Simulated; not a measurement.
Results of the Gaussian-basis code of the program.

A structure relaxed at PBE0-D4/def2-TZVP, charge 0, multiplicity 1:

```xyz
15

C     1.312   -2.242   -0.557
O     1.573   -1.124    0.259
Sn    0.613    0.554   -0.025
N     0.708    1.667    1.639
O    -1.229   -0.079   -0.215
C    -2.284    0.840   -0.355
H     1.640   -2.086   -1.594
H     0.249   -2.509   -0.571
H     1.872   -3.091   -0.155
H     1.125    1.412   -1.408
H     0.690    1.119    2.489
H     1.504    2.290    1.680
H    -3.223    0.281   -0.382
H    -2.215    1.418   -1.288
H    -2.336    1.549    0.481
```

Give its formula and SMILES.

C2H9NO2Sn, `C[O][SnH]([NH2])[O]C`.

Point group (tolerance 0.08 Å, 0.16 Å for H)?

C1.

Summarise the bond lengths by kind.

2 × C–O 1.406 to 1.409 Å; 6 × C–H 1.094 to 1.099 Å; 2 × O–Sn 1.953 to 1.957 Å; 1 × N–Sn 2.004 Å; 1 × H–Sn 1.706 Å; 2 × H–N 1.011 to 1.012 Å.

Wall time of a run on this molecule (15 atoms): PBE0-D4/def2-TZVP relaxation, 36 s. It ran on one NVIDIA H100 GPU, with 2 threads of AMD EPYC 7R13. The host and GPU were shared with other jobs. The program was a development build.
